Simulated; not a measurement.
The strontium ion Sr34+, configuration [He] 2s2 (the NIST ground configuration).

Method: scalar-relativistic Kohn-Sham, PBE, spin-polarised, spherical densities, finite nucleus; Fermi nuclear charge, rms radius 4.224 fm; computed with a radial shooting solver on a logarithmic mesh with Libxc functionals.

Energy parts (eV):
total: -48491.372
kinetic: 50342.671
electron-nucleus: -100462.123
Hartree: 2480.871
exchange-correlation: -852.792

Orbitals (lengths in bohr, moments of r in powers of bohr; r(max) is where P^2 peaks):
orbital  occ.  eigenvalue (eV)       <r^4>      <r>  <1/r>   r(max)
1s          2        -18715.14  0.00001067  0.03895  39.14  0.02548
2s          2        -4407.333    0.001496   0.1603  9.437   0.1385

The highest occupied level is 2s at -4407.3 eV. For comparison, the ionisation energy in NIST's Atomic Spectra Database is 4465 eV (semi-empirical). In exact Kohn-Sham theory the highest level is minus the ionisation energy, but local and semilocal functionals leave it too shallow, through self-interaction and a potential that decays too fast; potentials with the right tail come closer. The electron density at the nucleus is 6.227e+04 e/bohr^3 (large components only). Summed over all electrons, <r^2> = 0.06420 bohr^2, which gives a Langevin (diamagnetic) susceptibility term of -0.0508 x 10^-6 cm^3/mol. The density falls to 0.001 e/bohr^3 at r = 0.53 bohr.

Timing: the calculation behind this took 0.08 s of wall time on one thread (processor not recorded).
